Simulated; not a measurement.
Isolated molecules relaxed with PBE0-D4/def2-TZVP; ΔE leaves out vibrations. CCSD(T)/CBS is the MP2 limit (def2-TZVPP, def2-QZVPP) plus CCSD(T) − MP2 in def2-TZVPP, frozen cores. DFT in def2-TZVPP. HSE06 is defined as in plane-wave codes. One conformer a species, not always the lowest. Close contacts that the SMILES don't draw, and that count in the energies: O···B 1.66 Å in `BC(O)O`; O···B 1.65 Å in `BC(O)OC`.

Consider the substitution at a C–C bond: `Cc1ccc(C)nc1` + `BC(O)O` → `BC(O)OC` + `Cc1cccnc1`.

Q: Is it downhill or uphill in electronic energy at CCSD(T)/CBS, and by how much? (An estimate is asked.)

A: Computed: Uphill: ΔE = +13.4 kcal/mol.

Q: What do these levels give: B97M-V, PBE0-D4, r2SCAN0-D4, ωB97X-V, ωB97M-V, revPBE, r2SCANh, HSE06, LC-ωPBE, HF/def2-SVP, CCSD(T)/def2-TZVPP, MP2/CBS(def2)? (Best estimate.)

A: Computed: B97M-V 13.1, PBE0-D4 13.8, r2SCAN0-D4 13.6, ωB97X-V 12.4, ωB97M-V 13.0, revPBE 12.5, r2SCANh 13.2, HSE06 13.4, LC-ωPBE 13.6, HF/def2-SVP 10.9, CCSD(T)/def2-TZVPP 12.8, MP2/CBS(def2) 14.9 kcal/mol.

Largest T1 diagnostic among the species: 0.013.

Leaving LDA and LC-ωPBE aside and taking each functional with its dispersion term where it has one, the values, not all of them listed here, spread over 2.4 kcal/mol, from BLYP-D4 to PBE-QIDH. LDA lies +1.2 kcal/mol from PBE without D4. In def2-TZVPP, CCSD(T) changes the Hartree–Fock value by +1.9 kcal/mol (the triples alone add +0.1 kcal/mol) and MP2 changes it by +3.5 kcal/mol.

Wall-clock times of runs on species here (9 to 17 atoms): BLYP-D4/def2-TZVPP single point (4 runs), 2.1 to 18 s each on 2 to 4 threads, plus one NVIDIA H100 GPU for 2 of the runs; PBE0-D4/def2-TZVP vibrational analysis (3 runs), 98 s to 2.9 min each on 2 to 4 threads, plus one NVIDIA H100 GPU for one of the runs. They ran on AMD EPYC 7R13 or Arm Neoverse V1 (where recorded). Some hosts and some GPUs were shared, and the program was a development build.
